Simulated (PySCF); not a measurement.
PySCF input file for C2H4F2Si, SMILES FC([SiH2]F)=C, PBE/def2-TZVP. Coordinates come from a TPSSh-D3(BJ)/def2-SVP optimisation. The structure was generated by enumeration, and PubChem lists no compound with its InChIKey, so it may never have been made. Other conformers were not sampled.

```python
import numpy as np
from pyscf import gto, scf, dft, lo
from pyscf.data import radii
from pyscf.prop.polarizability import rks as pol

mol = gto.M(
    atom='''
    C    -1.39040562    1.20537056   -0.00000000
    C    -0.09904037    0.86577196    0.00000000
    F     0.86469354    1.82638956    0.00000000
    Si    0.59809469   -0.87974667   -0.00000000
    F    -0.68551613   -1.88563921    0.00000000
    H    -2.14864752    0.42047318    0.00000000
    H    -1.70970599    2.25106650    0.00000000
    H     1.40455358   -1.12434724   -1.21874307
    H     1.40455357   -1.12434724    1.21874306
    ''',
    basis='def2-TZVP',
    charge=0,
    spin=0,
    symmetry=True,
    max_memory=1600,
    verbose=4,
)
mf = dft.RKS(mol, xc='pbe').density_fit(auxbasis='def2-universal-jkfit')
mf.grids.level = 3
mf.conv_tol = 1e-10
mf.max_cycle = 100
mf.kernel()
mf.analyze()

# [left out here: the lines that compute and print the populations, bond orders and multipoles]
```

Log of the run:

```
PySCF version 2.14.0

[INPUT] verbose = 4
[INPUT] num. atoms = 9
[INPUT] num. electrons = 48
[INPUT] charge = 0
[INPUT] spin (= nelec alpha-beta = 2S) = 0
[INPUT] symmetry True subgroup None
[INPUT] Mole.unit = angstrom
[INPUT] Symbol           X                Y                Z      unit          X                Y                Z       unit  Magmom
[INPUT]  1 C     -1.390405620000   1.205370560000   0.000000000000 AA   -2.627485823856   2.277820237014   0.000000000000 Bohr   0.0
[INPUT]  2 C     -0.099040370000   0.865771960000   0.000000000000 AA   -0.187159174576   1.636071890728   0.000000000000 Bohr   0.0
[INPUT]  3 F      0.864693540000   1.826389560000   0.000000000000 AA    1.634033972281   3.451376065165   0.000000000000 Bohr   0.0
[INPUT]  4 Si     0.598094690000  -0.879746670000   0.000000000000 AA    1.130235160657  -1.662480265298   0.000000000000 Bohr   0.0
[INPUT]  5 F     -0.685516130000  -1.885639210000   0.000000000000 AA   -1.295437739672  -3.563341676641   0.000000000000 Bohr   0.0
[INPUT]  6 H     -2.148647520000   0.420473180000   0.000000000000 AA   -4.060355351026   0.794579152925   0.000000000000 Bohr   0.0
[INPUT]  7 H     -1.709705990000   2.251066500000   0.000000000000 AA   -3.230876074628   4.253899173183   0.000000000000 Bohr   0.0
[INPUT]  8 H      1.404553580000  -1.124347240000  -1.218743070000 AA    2.654221593477  -2.124708352511  -2.303090618512 Bohr   0.0
[INPUT]  9 H      1.404553570000  -1.124347240000   1.218743060000 AA    2.654221574580  -2.124708352511   2.303090599614 Bohr   0.0

nuclear repulsion = 222.697208369916
point group symmetry = Cs
symmetry origin: [ 1.96846481e-09  3.54323635e-09 -3.93692939e-10]
symmetry axis x: [ 1.00000000e+00 -1.88045264e-09 -7.25879488e-10]
symmetry axis y: [-1.88045264e-09 -1.00000000e+00 -1.23725948e-10]
symmetry axis z: [ 7.25879488e-10 -1.23725946e-10  1.00000000e+00]
num. orbitals of irrep A' = 125
num. orbitals of irrep A" = 60
number of shells = 73
number of NR pGTOs = 279
number of NR cGTOs = 185
basis = def2-TZVP
ecp = {}


******** <class 'pyscf.df.df_jk.DFSymAdaptedRKS'> ********
method = DFSymAdaptedRKS
initial guess = minao
damping factor = 0
level_shift factor = 0
DIIS = <class 'pyscf.scf.diis.CDIIS'>
diis_start_cycle = 1
diis_space = 8
diis_damp = 0
SCF conv_tol = 1e-10
SCF conv_tol_grad = None
SCF max_cycles = 100
direct_scf = False
XC library pyscf.dft.libxc version 7.1.2
    S. Lehtola, C. Steigemann, M. J. T. Oliveira, and M. A. L. Marques,  SoftwareX 7, 1–5 (2018)
XC functionals = pbe
    J. P. Perdew, K. Burke, and M. Ernzerhof,  Phys. Rev. Lett. 77, 3865 (1996)
    J. P. Perdew, K. Burke, and M. Ernzerhof,  Phys. Rev. Lett. 78, 1396 (1997)
    J. P. Perdew, K. Burke, and M. Ernzerhof,  Phys. Rev. Lett. 77, 3865 (1996)
    J. P. Perdew, K. Burke, and M. Ernzerhof,  Phys. Rev. Lett. 78, 1396 (1997)
radial grids:
    Treutler-Ahlrichs [JCP 102, 346 (1995); DOI:10.1063/1.469408] (M4) radial grids

becke partition: Becke, JCP 88, 2547 (1988); DOI:10.1063/1.454033
pruning grids: <function nwchem_prune>
grids dens level: 3
symmetrized grids: True
atomic radii adjust function: <function treutler_atomic_radii_adjust>
small_rho_cutoff = 0
Freeze 0 electrons in irreps []
    48 free electrons in irreps A' A"
Set gradient conv threshold to 1e-05
Initial guess from minao.
tot grids = 115176
init E= -567.768130491334
HOMO (A") = -0.301700659388278  LUMO (A") = -0.0981687968849503  gap/eV = 5.53838
cycle= 1 E= -567.416956996938  delta_E= 0.351  |g|= 0.746  |ddm|= 2.44
HOMO (A") = -0.188724460158291  LUMO (A') = -0.0380755595271267  gap/eV = 4.09937
cycle= 2 E= -567.085787225206  delta_E= 0.331  |g|= 1.59  |ddm|= 1.33
HOMO (A") = -0.229984180288977  LUMO (A") = -0.0434590074357946  gap/eV = 5.07561
cycle= 3 E= -567.501401600601  delta_E= -0.416  |g|= 0.203  |ddm|= 0.958
HOMO (A") = -0.252456401511996  LUMO (A") = -0.0620131344496322  gap/eV = 5.18223
cycle= 4 E= -567.50894289273  delta_E= -0.00754  |g|= 0.0944  |ddm|= 0.217
HOMO (A") = -0.24983181559236  LUMO (A") = -0.0607429571895803  gap/eV = 5.14537
cycle= 5 E= -567.51032581023  delta_E= -0.00138  |g|= 0.046  |ddm|= 0.0827
HOMO (A") = -0.247013212993291  LUMO (A") = -0.0584143732358609  gap/eV = 5.13204
cycle= 6 E= -567.510775676892  delta_E= -0.00045  |g|= 0.0103  |ddm|= 0.0317
HOMO (A") = -0.247569480931572  LUMO (A") = -0.058735215863484  gap/eV = 5.13844
cycle= 7 E= -567.510806079661  delta_E= -3.04e-05  |g|= 0.00302  |ddm|= 0.00864
HOMO (A") = -0.247672558568087  LUMO (A") = -0.0588545722078617  gap/eV = 5.13800
cycle= 8 E= -567.510807775838  delta_E= -1.7e-06  |g|= 0.000823  |ddm|= 0.0019
HOMO (A") = -0.247612822422443  LUMO (A") = -0.0587939744060559  gap/eV = 5.13802
cycle= 9 E= -567.510807912091  delta_E= -1.36e-07  |g|= 0.000152  |ddm|= 0.000598
HOMO (A") = -0.24760964129398  LUMO (A") = -0.0587900197938787  gap/eV = 5.13804
cycle= 10 E= -567.510807917067  delta_E= -4.98e-09  |g|= 3.51e-05  |ddm|= 0.000149
[...]
pop of  0 C 2pz           1.03018
pop of  0 C 3px           0.00631
pop of  0 C 3py           0.00413
pop of  0 C 3pz           0.00368
pop of  0 C 4px           0.00109
pop of  0 C 4py           0.00062
pop of  0 C 4pz           0.00059
pop of  0 C 3dxy          0.00120
pop of  0 C 3dyz          0.00028
pop of  0 C 3dz^2         0.00212
pop of  0 C 3dxz          0.00033
pop of  0 C 3dx2-y2       0.00187
pop of  0 C 4dxy          0.00046
pop of  0 C 4dyz          0.00005
pop of  0 C 4dz^2         0.00008
pop of  0 C 4dxz          0.00015
pop of  0 C 4dx2-y2       0.00019
pop of  0 C 4f-3          0.00061
pop of  0 C 4f-2          0.00004
pop of  0 C 4f-1          0.00053
pop of  0 C 4f+0          0.00027
pop of  0 C 4f+1          0.00046
pop of  0 C 4f+2          0.00000
pop of  0 C 4f+3          0.00071
pop of  1 C 1s            1.99986
pop of  1 C 2s            1.02711
pop of  1 C 3s            0.00538
pop of  1 C 4s            0.00144
pop of  1 C 5s            0.00022
pop of  1 C 2px           0.92661
pop of  1 C 2py           0.94911
pop of  1 C 2pz           1.01915
pop of  1 C 3px           0.00721
pop of  1 C 3py           0.00630
pop of  1 C 3pz           0.00134
pop of  1 C 4px           0.00103
pop of  1 C 4py           0.00148
pop of  1 C 4pz           0.00028
pop of  1 C 3dxy          0.00216
pop of  1 C 3dyz          0.00149
pop of  1 C 3dz^2         0.00183
pop of  1 C 3dxz          0.00280
pop of  1 C 3dx2-y2       0.00411
pop of  1 C 4dxy          0.00094
pop of  1 C 4dyz          0.00040
pop of  1 C 4dz^2         0.00017
pop of  1 C 4dxz          0.00009
pop of  1 C 4dx2-y2       0.00035
pop of  1 C 4f-3          0.00045
pop of  1 C 4f-2          0.00010
pop of  1 C 4f-1          0.00055
pop of  1 C 4f+0          0.00048
pop of  1 C 4f+1          0.00069
pop of  1 C 4f+2          0.00005
pop of  1 C 4f+3          0.00095
pop of  2 F 1s            1.99995
pop of  2 F 2s            1.83853
pop of  2 F 3s            0.00405
pop of  2 F 4s            0.00052
pop of  2 F 5s            0.00002
pop of  2 F 2px           1.74689
pop of  2 F 2py           1.74006
pop of  2 F 2pz           1.90506
pop of  2 F 3px           0.00288
pop of  2 F 3py           0.00238
pop of  2 F 3pz           0.00170
pop of  2 F 4px           0.00008
pop of  2 F 4py           0.00014
pop of  2 F 4pz           0.00011
pop of  2 F 3dxy          0.00274
pop of  2 F 3dyz          0.00070
pop of  2 F 3dz^2         0.00100
pop of  2 F 3dxz          0.00061
pop of  2 F 3dx2-y2       0.00114
pop of  2 F 4dxy          0.00030
pop of  2 F 4dyz          0.00006
pop of  2 F 4dz^2         0.00013
pop of  2 F 4dxz          0.00004
pop of  2 F 4dx2-y2       0.00011
pop of  2 F 4f-3          0.00009
pop of  2 F 4f-2          0.00004
pop of  2 F 4f-1          0.00004
pop of  2 F 4f+0          0.00002
pop of  2 F 4f+1          0.00004
pop of  2 F 4f+2          0.00000
pop of  2 F 4f+3          0.00008
pop of  3 Si 1s           1.99998
pop of  3 Si 2s           1.99956
pop of  3 Si 3s           1.02277
pop of  3 Si 4s           0.00686
pop of  3 Si 5s           0.00042
pop of  3 Si 2px          1.99978
pop of  3 Si 2py          1.99979
pop of  3 Si 2pz          1.99980
pop of  3 Si 3px          0.56106
pop of  3 Si 3py          0.55915
pop of  3 Si 3pz          0.86166
pop of  3 Si 4px          0.01280
pop of  3 Si 4py          0.01196
pop of  3 Si 4pz          0.01293
pop of  3 Si 5px          0.00136
pop of  3 Si 5py          0.00181
pop of  3 Si 5pz          0.00040
pop of  3 Si 6px          0.00015
pop of  3 Si 6py          0.00015
pop of  3 Si 6pz          0.00008
pop of  3 Si 3dxy         0.00535
pop of  3 Si 3dyz         0.00733
pop of  3 Si 3dz^2        0.00506
pop of  3 Si 3dxz         0.01547
pop of  3 Si 3dx2-y2      0.01252
pop of  3 Si 4dxy         0.00342
pop of  3 Si 4dyz         0.00081
pop of  3 Si 4dz^2        0.00193
pop of  3 Si 4dxz         0.00281
pop of  3 Si 4dx2-y2      0.00243
pop of  3 Si 4f-3         0.00077
pop of  3 Si 4f-2         0.00042
pop of  3 Si 4f-1         0.00024
pop of  3 Si 4f+0         0.00023
pop of  3 Si 4f+1         0.00108
pop of  3 Si 4f+2         0.00044
pop of  3 Si 4f+3         0.00077
pop of  4 F 1s            1.99995
pop of  4 F 2s            1.84872
pop of  4 F 3s            0.00155
pop of  4 F 4s            0.00044
pop of  4 F 5s            0.00004
pop of  4 F 2px           1.82266
pop of  4 F 2py           1.86546
pop of  4 F 2pz           1.92776
pop of  4 F 3px           0.00117
pop of  4 F 3py           0.00158
pop of  4 F 3pz           0.00264
pop of  4 F 4px           0.00060
pop of  4 F 4py           0.00038
pop of  4 F 4pz           0.00010
pop of  4 F 3dxy          0.00311
pop of  4 F 3dyz          0.00072
pop of  4 F 3dz^2         0.00109
pop of  4 F 3dxz          0.00105
pop of  4 F 3dx2-y2       0.00184
pop of  4 F 4dxy          0.00058
pop of  4 F 4dyz          0.00012
pop of  4 F 4dz^2         0.00021
pop of  4 F 4dxz          0.00016
pop of  4 F 4dx2-y2       0.00029
pop of  4 F 4f-3          0.00009
pop of  4 F 4f-2          0.00003
pop of  4 F 4f-1          0.00003
pop of  4 F 4f+0          0.00002
pop of  4 F 4f+1          0.00004
pop of  4 F 4f+2          0.00000
pop of  4 F 4f+3          0.00006
pop of  5 H 1s            0.84175
pop of  5 H 2s            0.00524
pop of  5 H 3s            0.00291
pop of  5 H 2px           0.00041
pop of  5 H 2py           0.00039
pop of  5 H 2pz           0.00031
pop of  6 H 1s            0.84886
pop of  6 H 2s            0.00584
pop of  6 H 3s            0.00290
pop of  6 H 2px           0.00010
pop of  6 H 2py           0.00064
pop of  6 H 2pz           0.00022
pop of  7 H 1s            1.08425
pop of  7 H 2s            0.00434
pop of  7 H 3s            0.00102
pop of  7 H 2px           0.00113
pop of  7 H 2py           0.00033
pop of  7 H 2pz           0.00314
pop of  8 H 1s            1.08425
pop of  8 H 2s            0.00434
pop of  8 H 3s            0.00102
pop of  8 H 2px           0.00113
pop of  8 H 2py           0.00033
pop of  8 H 2pz           0.00314
 [note: PySCF takes these on meta-Lowdin orbitals]
 ** Mulliken atomic charges  **
charge of    0C =     -0.29235
charge of    1C =      0.03586
charge of    2F =     -0.24949
charge of    3Si =      0.88648
charge of    4F =     -0.48250
charge of    5H =      0.14898
charge of    6H =      0.14144
charge of    7H =     -0.09421
charge of    8H =     -0.09421
Dipole moment(X, Y, Z, Debye): -0.09374,  0.18182, -0.00000
Mulliken charges [-0.3013  0.1039 -0.1664  0.4285 -0.2956  0.1474  0.1349 -0.0257 -0.0257] spin [0. 0. 0. 0. 0. 0. 0. 0. 0.]
lowdin charges [-0.2045 -0.4298  0.1815  0.2363  0.0027  0.1425  0.133  -0.0308 -0.0308] spin [0. 0. 0. 0. 0. 0. 0. 0. 0.]
meta_lowdin charges [-0.2924  0.0359 -0.2495  0.8865 -0.4825  0.149   0.1414 -0.0942 -0.0942] spin [0. 0. 0. 0. 0. 0. 0. 0. 0.]
IAO charges [-0.3516 -0.0093 -0.2576  1.0459 -0.519   0.178   0.1711 -0.1288 -0.1288] spin [0. 0. 0. 0. 0. 0. 0. 0. 0.]
bond order C1-C2: Mayer 1.834, Wiberg (Lowdin) 2.145
bond order C1-F3: Mayer 0.041, Wiberg (Lowdin) 0.197
bond order C2-F3: Mayer 1.015, Wiberg (Lowdin) 1.702
bond order C1-Si4: Mayer 0.068, Wiberg (Lowdin) 0.251
bond order C2-Si4: Mayer 0.996, Wiberg (Lowdin) 1.073
bond order F3-Si4: Mayer 0.037, Wiberg (Lowdin) 0.120
bond order Si4-F5: Mayer 1.114, Wiberg (Lowdin) 1.710
bond order C1-H6: Mayer 0.927, Wiberg (Lowdin) 0.869
bond order C2-H6: Mayer 0.019, Wiberg (Lowdin) 0.129
bond order C1-H7: Mayer 0.930, Wiberg (Lowdin) 0.878
bond order C2-H7: Mayer 0.022, Wiberg (Lowdin) 0.125
bond order Si4-H8: Mayer 0.921, Wiberg (Lowdin) 0.930
bond order Si4-H9: Mayer 0.921, Wiberg (Lowdin) 0.930
dipole / D [-0.0937  0.1818 -0.    ] traceless quadrupole (Buckingham) / D A [[ 3.0899 -5.7374 -0.    ]
 [-5.7374 -2.7767  0.    ]
 [-0.      0.     -0.3133]]
ESP charges [-0.5335  0.197  -0.1558  0.3532 -0.2211  0.2139  0.2309 -0.0422 -0.0422]
Isotropic polarizability 50.732398751
Polarizability anisotropy 17.5418072883
 [note: PySCF takes this from the diagonal elements only; the xy element here is -8.96 bohr^3, so the true, rotation-invariant anisotropy is larger]
```

Self-consistency was reached.
